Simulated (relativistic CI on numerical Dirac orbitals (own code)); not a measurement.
## Calculated levels, Og CVII

Computed by Dirac-Coulomb-Breit CI, orbitals from a KLI potential per configuration, QED by a radiative potential, unscaled Slater integrals (own radial code, finite nucleus).

Configurations in the expansion (outside the closed core [Ne]): 3s², 3s3p, 3p², 3s3d, 3d², 3p3d, 3p4s, 3s4s, 3d4s, 3s4p, 3s4d, 3s4f, 3s5s, 3s5p, 4s², 3s5d. Levels of other configurations are missing.

| No. | Configuration | Term | J | E (eV) | % | Next component (%) | Landé g |
| --- | --- | --- | --- | --- | --- | --- | --- |
| 1 | 3s² | ¹S | 0 | 0.0 | 99 |  |  |
| 2 | 3s3p | ³P° | 0 | 257.8 | 100 |  |  |
| 3 | 3s3p | ³P° | 1 | 289.3 | 68 | 32 ¹P° | 1.276 |
| 4 | 3p² | ³P | 0 | 627.0 | 67 | 33 ¹S |  |
| 5 | 3s3p | ³P° | 2 | 4424.1 | 100 |  | 1.455 |
| 6 | 3s3p | ¹P° | 1 | 4490.2 | 67 | 32 ³P° | 1.127 |
| 7 | 3p² | ¹D | 2 | 4748.7 | 52 | 26 ³P | 1.103 |
| 8 | 3p² | ³P | 1 | 4758.1 | 100 |  | 1.462 |
| 9 | 3s3d | ³D | 1 | 4807.3 | 100 |  | 0.468 |
| 10 | 3s3d | ³D | 2 | 4842.3 | 52 | 26 ¹D | 1.078 |
| 11 | 3p3d | ³F° | 2 | 5079.9 | 75 | 20 ¹D° | 0.720 |
| 12 | 3p3d | ³D° | 1 | 5157.3 | 50 | 33 ¹P° | 0.798 |
| 13 | 3s3d | ³D | 3 | 5508.1 | 100 |  | 1.293 |
| 14 | 3s3d | ¹D | 2 | 5540.2 | 63 | 37 ³D | 1.029 |
| 15 | 3p3d | ³P° | 2 | 5824.6 | 48 | 35 ³D° | 1.256 |
| 16 | 3p3d | ³F° | 3 | 5831.8 | 46 | 32 ¹F° | 1.071 |
| 17 | 3p² | ³P | 2 | 8936.8 | 66 | 34 ¹D | 1.292 |
| 18 | 3p² | ¹S | 0 | 8974.1 | 67 | 33 ³P |  |
| 19 | 3p3d | ³D° | 2 | 9279.7 | 53 | 21 ¹D° | 1.022 |
| 20 | 3p3d | ³F° | 3 | 9295.3 | 53 | 39 ¹F° | 1.032 |
| 21 | 3p3d | ³P° | 1 | 9298.0 | 55 | 39 ³D° | 1.036 |
| 22 | 3p3d | ³P° | 0 | 9299.4 | 100 |  |  |
| 23 | 3d² | ³F | 2 | 9643.1 | 69 | 27 ¹D | 0.754 |
| 24 | 3d² | ³P | 0 | 9695.5 | 62 | 38 ¹S |  |
| 25 | 3p3d | ³F° | 4 | 9961.7 | 100 |  | 1.212 |
| 26 | 3p3d | ¹D° | 2 | 9982.4 | 45 | 43 ³P° | 1.180 |
| 27 | 3p3d | ³D° | 3 | 10012.3 | 69 | 29 ¹F° | 1.195 |
| 28 | 3p3d | ¹P° | 1 | 10036.6 | 61 | 29 ³P° | 1.058 |
| 29 | 3d² | ³F | 3 | 10338.1 | 100 |  | 1.046 |
| 30 | 3d² | ³P | 2 | 10358.6 | 50 | 25 ¹D | 1.133 |
| 31 | 3d² | ¹G | 4 | 10362.3 | 78 | 22 ³F | 1.016 |
| 32 | 3d² | ³P | 1 | 10372.0 | 100 |  | 1.467 |
| 33 | 3s4s | ³S | 1 | 11040.9 | 100 |  | 1.955 |
| 34 | 3d² | ³F | 4 | 11047.9 | 78 | 22 ¹G | 1.159 |
| 35 | 3d² | ¹D | 2 | 11068.7 | 48 | 45 ³P | 1.167 |
| 36 | 3s4s | ¹S | 0 | 11074.3 | 96 | 2 3d² ¹S |  |
| 37 | 3d² | ¹S | 0 | 11119.4 | 60 | 36 ³P |  |
| 38 | 3s4p | ³P° | 0 | 11177.4 | 100 |  |  |
| 39 | 3s4p | ³P° | 1 | 11178.5 | 67 | 33 ¹P° | 1.287 |
| 40 | 3p4s | ³P° | 0 | 11350.3 | 100 |  |  |
| 41 | 3p4s | ³P° | 1 | 11353.0 | 67 | 33 ¹P° | 1.287 |
| 42 | 3s4p | ³P° | 2 | 12853.1 | 100 |  | 1.469 |
| 43 | 3s4p | ¹P° | 1 | 12863.3 | 67 | 33 ³P° | 1.154 |
| 44 | 3s4d | ³D | 1 | 12994.5 | 100 |  | 0.487 |
| 45 | 3s4d | ³D | 2 | 12995.1 | 61 | 39 ¹D | 1.069 |

Energies count from the lowest computed level; ° marks odd parity.

The mean weight of the leading LS term, summed over parents, in these 45 levels is 75 %, and that of the leading jj configuration (from the same eigenvectors) 99 %, so jj coupling describes them better and the LS labels are nominal.

At this charge energies of transitions that change n are usually good to better than 1 %, and those within a shell (Δn = 0) to a few per cent.

LS names give the leading component of a level, which can be under half, so a name can repeat, a term be missing and a line seem to break the LS rules.

The calculation behind this needed 0.82 s of wall time on one thread (processor not recorded).
